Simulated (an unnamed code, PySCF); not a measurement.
Se(OMe)(SeH) (CH4OSe2), SMILES CO[Se][SeH]. Atoms are numbered in the order given.

```xyz
8

Se     0.4218    -0.2169     0.8594
O      1.6599    -0.6771    -0.3597
C      1.3155    -1.7623    -1.1965
H      0.4620    -1.5091    -1.8524
H      2.1936    -1.9670    -1.8276
H      1.0637    -2.6692    -0.6172
Se    -1.1759     0.8181    -0.4275
H     -2.0086    -0.3673    -0.6849
```
Charge 0, spin multiplicity 1.

Geometry optimised at ωB97X-D3(BJ)/def2-SVP. The values are those of a single conformer.

Two levels are set side by side: PBE-D3(BJ)/def2-SVP (unnamed code) and ωB97X-D3(BJ)/def2-SVP (PySCF). Each level has its own optimised geometry; the coordinates shown are those of the second. Frequencies come from the Hessian of PySCF at each geometry. Differences are taken from unrounded values.

| quantity | ωB97X-D3(BJ) |
|---|---|
| mean bond length (Å) | 1.470 |
| bond Se1–O2 (Å) | 1.797 |
| bond Se1–Se7 (Å) | 2.298 |
| bond O2–C3 (Å) | 1.413 |
| bond C3–H4 (Å) | 1.106 |
| bond C3–H5 (Å) | 1.101 |
| bond C3–H6 (Å) | 1.105 |
| bond Se7–H8 (Å) | 1.471 |
| highest harmonic wavenumber (cm⁻¹) | 3165 |
| mean harmonic wavenumber (cm⁻¹) | 1253 |
| zero-point energy (kcal/mol) | 32.24 |

Task: What does PBE-D3(BJ) give, and how far is it from ωB97X-D3(BJ)? (Estimate from the structure and the level; the computed values follow.)

Result: 
```
quantity                            PBE-D3(BJ)  PBE-D3(BJ) minus ωB97X-D3(BJ)
----------------------------------  ----------  -----------------------------
mean bond length (Å)                     1.490                          0.020
bond Se1–O2 (Å)                          1.841                          0.044
bond Se1–Se7 (Å)                         2.336                          0.038
bond O2–C3 (Å)                           1.419                          0.006
bond C3–H4 (Å)                           1.115                          0.009
bond C3–H5 (Å)                           1.110                          0.009
bond C3–H6 (Å)                           1.114                          0.009
bond Se7–H8 (Å)                          1.495                          0.024
highest harmonic wavenumber (cm⁻¹)        3046                           -120
mean harmonic wavenumber (cm⁻¹)           1187                            -66
zero-point energy (kcal/mol)             30.53                          -1.70
```

Exact exchange shortens and stiffens bonds; PBE has none. Differences between two approximate levels are no errors against the true value.
